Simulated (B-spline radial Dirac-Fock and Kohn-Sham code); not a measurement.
Atomic SCF run for Li

ΔSCF core binding energies without Breit or QED terms, calculated with a radial atomic solver. Keys: rel is the Hamiltonian (dirac, or spin-free x2c and nr, where L3 and M5 stand for the whole 2p and 3d shells), method is hf or an exchange,correlation pair (spin-unpolarised, also for the hole states), nuc the nuclear model, radius_factor scales its radius, rmax is the box in bohr, h the logarithmic mesh step, order the B-spline order, points the quadrature points per cell, c_factor scales the speed of light, and damp, ndamp, maxit and tol steer the iteration. The run stops when the commutator error falls below 10·tol·max(1, Z/10), or the numerical noise floor, and the energy has settled to about 1e-8 Ha; the virial ratio is −V/T.

Input (task.json):

```json
{"items": [{"Z": 3, "q": 0, "cfg": [[1, 0, 2], [2, 0, 1]], "A": 7, "rrms": 2.444, "do": "settings", "holes": ["K", "L3", "M5"],
  "settings": [{"rel": "dirac", "method": "hf", "nuc": "fermi", "radius_factor": 1.0, "rmax": 45.0, "h": 0.3, "order": 8, "points": 10, "c_factor": 1.0, "maxit": 60, "damp": 0.5, "ndamp": 3, "tol": 1e-08}]}]}
```

Command: `python xray2_run.py task.json out`

Ground-state iterations:

```
iter   energy (Ha)        error
   1       -7.29884237  1.15e-01
   2       -7.43319473  7.55e-03
   3       -7.43344818  3.83e-03
   4       -7.43351118  1.96e-03
   5       -7.43353303  1.19e-04
   6       -7.43353309  5.16e-06
   7       -7.43353309  4.99e-08
```

The ground state converged in 7 iterations, with total energy -7.43353 Ha, virial ratio 1.99978 and highest orbital energy -5.34 eV. Holes are computed only in closed shells, and unreliable hole states are left out.
